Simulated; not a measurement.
Calculated with an electronic-structure code (gas phase, PBE0-D4/def2-TZVP geometries, no zero-point term in ΔE). CCSD(T)/CBS is the MP2 limit (def2-TZVPP, def2-QZVPP) plus CCSD(T) − MP2 in def2-TZVPP, frozen cores. Each species was taken in one conformer, which may not be the lowest. Close contacts that the SMILES don't draw, and that count in the energies: Cl···Al 2.61 Å in `[AlH2][NH][SiH2]CCl`.

Consider the isomerisation: `[AlH2][NH][SiH2]CCl` → `[NH2][Al]([Cl])[CH2][SiH3]`.

| species | SCS-MP2/def2-QZVPP energy (Eh) |
| --- | --- |
| `[AlH2][NH][SiH2]CCl` | -1087.76823 |
| `[NH2][Al]([Cl])[CH2][SiH3]` | -1087.84063 |

(1) Work out ΔE.

Largest T1 diagnostic among the species: 0.011.

## Answers

(1) ΔE = (-1087.84063) − (-1087.76823) = -0.07240 Eh = -45.4 kcal/mol. CCSD(T)/CBS gives -45.3 kcal/mol.

The D4 term adds +2.3 kcal/mol with B3LYP and +1.1 kcal/mol with PBE0; it sums over pairs of atoms, weighted by their polarisabilities, and B3LYP, whose exchange is more repulsive, gets the larger term. From PBE to PBE0 (25 % exact exchange), in def2-TZVPP and without D4, ΔE moves by −0.8 kcal/mol.

B3LYP here is the variant with VWN-RPA as its local correlation; programs differ in this.

Wall times of runs on species here (12 atoms): PBE0-D4/def2-TZVPP single point (2 runs), 3.1 to 4.8 s each; CCSD(T)/def2-TZVPP single point (2 runs), 1.8 to 4.2 min each. They ran on 4 threads of Arm Neoverse V1 or Intel Xeon Platinum 8488C. The hosts were shared with other jobs. The program was a development build.
